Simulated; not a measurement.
The gradient vanishes at this geometry of [Ga(Me)2]+.

```xyz
9

Ga    -0.1431     1.4086     0.0659
C      1.2662     0.0961    -0.9611
H      1.4995    -0.7024    -0.2639
H      2.0475     0.8369    -1.1272
H      0.6857    -0.1895    -1.8361
C     -1.2506    -0.2489     0.9539
H     -1.3304    -1.0071     0.1813
H     -2.1609     0.3030     1.1861
H     -0.6138    -0.4966     1.8009
```
Charge +1, spin multiplicity 3.

### Question
Minimum or saddle, according to r2SCAN/def2-TZVP, unrestricted?

### Answer
Minimum. Harmonic wavenumbers (cm⁻¹): 46, 82, 152, 206, 301, 523 (the lowest ones). At this level the state lies 59.0 kcal/mol above the end found at multiplicity 1. At this point <S²> = 2.02.
